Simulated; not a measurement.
H3OSi, SMILES `[O+][SiH3]` (charge 1, multiplicity 3).

Z-matrix (Å, degrees):
```
Si
O 1 1.6979
H 1 1.5014 2 100.72
H 1 1.5016 3 116.72 2 107.75
H 1 1.5018 3 116.68 2 -107.71
```
Charge +1, spin multiplicity 3.

Task: Give the CASSCF energy and the corrected energy for frozen-core SC-NEVPT2@CASSCF(2e,2o)/cc-pVTZ // B3LYP-D3(BJ)/def2-TZVP.

Result: 
| Item | Value |
|---|---|
| CASSCF energy (equal to ROHF: a triplet in (2e,2o) is a single configuration) | -365.1798 Ha |
| corrected energy | -365.4515 Ha |
